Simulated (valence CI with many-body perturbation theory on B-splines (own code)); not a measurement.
**Level structure of Th⁸⁵⁺**

Method: configuration interaction combined with many-body perturbation theory (CI+MBPT): three valence electrons over a frozen Dirac-Fock core [He], a basis of 11 s, 11 p, 10 d, 8 f, 5 g, 2 h functions for each j, with the one-electron correlation potential Σ1 (screened to all orders), the two-electron term Σ2, the three-electron term Σ3, Breit, model QED; selected single and double excitations, second order for the rest, scaled by the run's own slope (own B-spline code, finite nucleus).

No measured spectrum was set against this ion. As an estimate, large intervals hold to a few tenths of a per cent, small ones and those within an open d or f shell to about a per cent.

Levels 136 to 180 of 210, with energies above the lowest level, (2s^2 2p1/2) J=1/2. "Leading %" is the weight of the configuration and term that name the level; weights of strongly mixed levels are sums over their largest components and can fall short. In the jj column 3d3/2^4 stands for four electrons in 3d with j = 3/2. Lifetimes count E1, E2, E3, M1 and M2 decay at the calculated energies, and are blank where another channel may lead or the interval is too uncertain; long ones can be off by a factor of two.

```tsv
No.	Configuration	Term	J	E (eV)	Leading %	g	Second component	Lifetime	Leading jj
136	2s2p4f	²G	9/2	23919	43	1.160	31 % 2s2p4f ⁴G	1.27 fs	2s 2p1/2 4f7/2 (100 %)
137	2s2p4f	²F	7/2	23920	30	1.131	30 % 2s2p4f ⁴D	1.27 fs	2s 2p1/2 4f7/2 (100 %)
138	2s2p4f	²D	5/2	23921	41	1.091	27 % 2s2p4f ²F	1.27 fs	2s 2p1/2 4f7/2 (100 %)
139	2p²4p	²P°	3/2	24112	36	1.321	19 % 2p²4p ⁴D°	1.73 fs	2p1/2^2 4p3/2 (98 %)
140	2p²4d	²D	3/2	24134	44	0.786	31 % 2p²4d ⁴F	1.77 fs	2p1/2^2 4d3/2 (98 %)
141	2p²4d	²D	5/2	24253	38	1.188	17 % 2p²4d ⁴D	627 as	2p1/2^2 4d5/2 (98 %)
142	2p²4f	²F°	5/2	24260	43	0.844	29 % 2p²4f ⁴G°	1.25 fs	2p1/2^2 4f5/2 (98 %)
143	2p²4f	²F°	7/2	24314	38	1.131	17 % 2p²4f ²G°	1.29 fs	2p1/2^2 4f7/2 (98 %)
144	2p²3s	⁴P	5/2	25132	66	1.413	34 % 2p²3s ²D	2.37 fs	2p3/2^2 3s (100 %)
145	2p²3s	²P	3/2	25147	55	1.136	34 % 2p²3s ²D	1.01 fs	2p3/2^2 3s (100 %)
146	2p²3s	²S	1/2	25226	67	1.967	22 % 2p²3s ⁴P	1.52 fs	2p3/2^2 3s (100 %)
147	2p²3p	⁴P°	3/2	25250	29	1.405	19 % 2p²3p ⁴S°	526 as	2p3/2^2 3p1/2 (100 %)
148	2p²3p	²D°	5/2	25250	38	1.147	26 % 2p²3p ²F°	526 as	2p3/2^2 3p1/2 (100 %)
149	2p²3p	²P°	1/2	25339	75	0.632	18 % 2p²3p ⁴D°	524 as	2p3/2^2 3p1/2 (100 %)
150	2s²5s	²S	1/2	25544	98	1.991		3.08 fs	2s^2 5s (98 %)
151	2s²5p	²P°	1/2	25568	98	0.654		4.44 fs	2s^2 5p1/2 (98 %)
152	2s²5p	²P°	3/2	25794	97	1.328		8.28 fs	2s^2 5p3/2 (97 %)
153	2s2p5s	⁴P°	1/2	25795	73	2.109	27 % 2s2p5s ²P°	3.27 fs	2s 2p1/2 5s (100 %)
154	2s²5d	²D	3/2	25809	98	0.792		985 as	2s^2 5d3/2 (98 %)
155	2s2p5p	⁴D	1/2	25816	62	0.505	22 % 2s2p5p ²P	2.66 fs	2s 2p1/2 5p1/2 (100 %)
156	2s2p5s	⁴P°	3/2	25834	56	1.503	42 % 2s2p5s ²P°	3.18 fs	2s 2p1/2 5s (98 %)
157	2s2p5s	²P°	1/2	25838	83	0.903	17 % 2s2p5s ⁴P°	3.41 fs	2s 2p1/2 5s (100 %)
158	2s2p5p	⁴D	3/2	25854	38	1.060	35 % 2s2p5p ²D	2.45 fs	2s 2p1/2 5p1/2 (100 %)
159	2s2p5p	⁴P	1/2	25862	38	1.618	21 % 2s2p5p ²P	3.33 fs	2s 2p1/2 5p1/2 (100 %)
160	2s²5d	²D	5/2	25868	98	1.192		1.22 fs	2s^2 5d5/2 (98 %)
161	2s²5f	²F°	5/2	25875	98	0.849		2.30 fs	2s^2 5f5/2 (98 %)
162	2s²5f	²F°	7/2	25903	98	1.135		2.43 fs	2s^2 5f7/2 (98 %)
163	2s²5g	²G	7/2	25904	98	0.881		4.13 fs	2s^2 5g7/2 (98 %)
164	2s²5g	²G	9/2	25920	98	1.103		4.23 fs	2s^2 5g9/2 (98 %)
165	2s2p5p	⁴P	3/2	26046	29	1.343	27 % 2s2p5p ⁴D	4.30 fs	2s 2p1/2 5p3/2 (100 %)
166	2s2p5d	⁴F°	3/2	26057	53	0.732	16 % 2s2p5d ²D°	1.69 fs	2s 2p1/2 5d3/2 (100 %)
167	2s2p5p	²D	5/2	26085	43	1.301	40 % 2s2p5p ⁴D	8.60 fs	2s 2p1/2 5p3/2 (100 %)
168	2s2p5p	²P	1/2	26085	45	1.366	21 % 2s2p5p ²S	2.25 fs	2s 2p1/2 5p3/2 (100 %)
169	2s2p5p	²D	3/2	26086	37	1.290	26 % 2s2p5p ²P	3.06 fs	2s 2p1/2 5p3/2 (100 %)
170	2s2p5d	⁴F°	5/2	26096	38	0.984	37 % 2s2p5d ²F°	2.83 fs	2s 2p1/2 5d3/2 (100 %)
171	2s2p5d	²D°	3/2	26099	28	0.983	22 % 2s2p5d ⁴F°	1.08 fs	2s 2p1/2 5d3/2 (100 %)
172	2s2p5d	⁴D°	1/2	26100	51	0.476	43 % 2s2p5d ²P°	818 as	2s 2p1/2 5d3/2 (100 %)
173	2s2p5d	⁴D°	5/2	26118	26	1.212	25 % 2s2p5d ²F°	1.22 fs	2s 2p1/2 5d5/2 (100 %)
174	2s2p5f	⁴G	5/2	26124	43	0.845	19 % 2s2p5f ⁴F	2.35 fs	2s 2p1/2 5f5/2 (100 %)
175	2s2p5f	⁴F	7/2	26151	26	1.139	24 % 2s2p5f ⁴D	2.44 fs	2s 2p1/2 5f7/2 (100 %)
176	2s2p5g	⁴H°	7/2	26152	41	0.881	20 % 2s2p5g ⁴G°	4.13 fs	2s 2p1/2 5g7/2 (100 %)
177	2s2p5d	²F°	7/2	26157	43	1.213	34 % 2s2p5d ⁴F°	1.22 fs	2s 2p1/2 5d5/2 (100 %)
178	2s2p5d	²F°	5/2	26158	33	1.176	29 % 2s2p5d ²D°	1.22 fs	2s 2p1/2 5d5/2 (100 %)
179	2s2p5d	²P°	3/2	26159	39	1.156	29 % 2s2p5d ²D°	1.22 fs	2s 2p1/2 5d5/2 (100 %)
180	2s2p5f	²G	7/2	26163	42	0.968	30 % 2s2p5f ⁴G	2.38 fs	2s 2p1/2 5f5/2 (100 %)
```

Cost: the calculation behind this took 94 s on one thread of Arm Neoverse V1. The host was shared with other jobs.
